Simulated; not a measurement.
Born–Oppenheimer molecular dynamics of C$_{2}$H$_{8}$ClNSi$_{2}$ (14 atoms, charge 0, multiplicity 1). It starts from a relaxed structure.

Theory: RKS PBE/STO-3G.

```yaml
ensemble: NVT, Nosé–Hoover chain
time_step: 0.25 fs
steps_asked: 300
set_temperature: 700 K
thermostat: time constant 300 fs, chain length 3
seed: 519981
```

First frame:

```xyz
14
Properties=species:S:1:pos:R:3
Cl -0.591 3.171 -0.267
Si -0.686 1.234 0.651
C -1.199 -0.045 -0.655
C -0.185 -1.250 -0.646
Si 1.465 -0.686 0.100
N 0.857 0.623 1.099
H -1.584 1.453 1.785
H -1.184 0.445 -1.647
H -2.233 -0.403 -0.494
H -0.070 -1.656 -1.668
H -0.599 -2.067 -0.025
H 2.420 -0.251 -0.920
H 2.118 -1.703 0.919
H 1.458 1.107 1.796
```

What does the run give?

All steps were run.

* steps done: 300
* time covered: 75 fs
* mean temperature over the second half: 368 K
* spread of the potential energy over the second half: 6.8 meV per atom
* mean potential energy of the second half above the start: 37.6 meV per atom

The conserved energy stayed within 0.13 meV per atom of its start (net change 0.085 meV per atom), so the integration is sound. The mean temperature of the second half is 47 % below the set value. A run of 0.075 ps of so small a system gives no equilibrium averages. Limits of this set-up: minimal basis.

What happens to the structure?

The same pairs are bonded in the first frame and the last. Pairs count as bonded within 1.25 times the sum of covalent radii (0.12 Å more for H–H). Another seed would give other details.

How do temperature and energy run in time?


```csv
time (fs),T (K),potential energy less start (eV),conserved less start (meV/atom)
0.0,700,0.000,0.00
6.2,269,0.670,0.10
12.5,335,0.569,0.11
18.8,412,0.448,0.06
25.0,404,0.462,0.06
31.2,325,0.586,0.07
37.5,309,0.612,0.10
43.8,360,0.534,0.07
50.0,411,0.456,0.04
56.2,254,0.702,0.11
62.5,357,0.544,0.10
68.8,427,0.438,0.06
75.0,325,0.600,0.08
```

Time of the run: 11 min on 1 thread of Arm Neoverse V2, with other jobs on the host, peak memory 0.089 GiB.
